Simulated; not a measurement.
C5H11N2, charge -1, singlet, geometry from GFN2-xTB (a state made from the parent by changing its charge) (a gas-phase anion, which may not be bound at this level). Base run: HF/pcseg-1 run with an electronic-structure code.

Input for the program:
Input:
```yaml
crystal:
  periodic: [false, false, false]
  atoms:
    - {symbol: C, position_ang: [2.54633656, 0.34613736, 0.04126230]}
    - {symbol: C, position_ang: [1.01659727, 0.59806744, -0.13674803]}
    - {symbol: N, position_ang: [0.45094667, 1.49651782, -0.70529373]}
    - {symbol: N, position_ang: [0.36602343, -0.57276357, 0.63718732]}
    - {symbol: C, position_ang: [-1.03838185, -0.79589937, 0.39669959]}
    - {symbol: C, position_ang: [-1.80856950, 0.44788034, 0.83386891]}
    - {symbol: C, position_ang: [-1.35572873, -1.09781319, -1.08108936]}
    - {symbol: H, position_ang: [2.78656341, 0.17722451, 1.09263820]}
    - {symbol: H, position_ang: [2.86783606, -0.52840364, -0.53383155]}
    - {symbol: H, position_ang: [3.09633348, 1.21632692, -0.31724544]}
    - {symbol: H, position_ang: [0.89088290, -1.42013345, 0.42737675]}
    - {symbol: H, position_ang: [-1.36062988, -1.67035360, 1.00641352]}
    - {symbol: H, position_ang: [-1.35494912, 1.27273857, 0.27573907]}
    - {symbol: H, position_ang: [-1.67252320, 0.62004679, 1.89963496]}
    - {symbol: H, position_ang: [-2.87248598, 0.35556613, 0.61307309]}
    - {symbol: H, position_ang: [-2.42631140, -1.23372109, -1.23984936]}
    - {symbol: H, position_ang: [-1.00079041, -0.24767044, -1.65952531]}
    - {symbol: H, position_ang: [-0.83423889, -1.99813603, -1.41163928]}
basis:
  gaussian:
    orbitals: pcseg-1.json
hamiltonian:
  xc: hf
total_charge: -1
```
The basis file holds pcseg-1 in the JSON format of the Basis Set Exchange.

The base run was repeated with changes; each row names its change, and settings that it needs were set with it.

```
change                                                            ΔE vs base (mEh)
----------------------------------------------------------------  ----------------
base                                                                         0.000
lower_state_search = light                                                   0.000
lower_state_search = full                                                    0.000
point_charge = charge:-1.0 position_ang:3.8355, -2.287, -4.7076             76.437
point_charge = charge:0.5 position_ang:-5.2761, -3.9267, 1.1016            -36.131
forces = on                                                                 -0.011
point_charge = charge:1.0 position_ang:-6.1262, -0.9013, -2.2836           -78.496
fitting.mean_field = def2-universal-JKFIT                                    0.117
lower_state_search = off                                                     0.000
nuclear_model = gaussian                                                     0.029
fitting.mean_field = cc-pVTZ-JKFIT                                           0.069
```

A gas-phase anion may not be bound at this level; its values then depend on the basis.
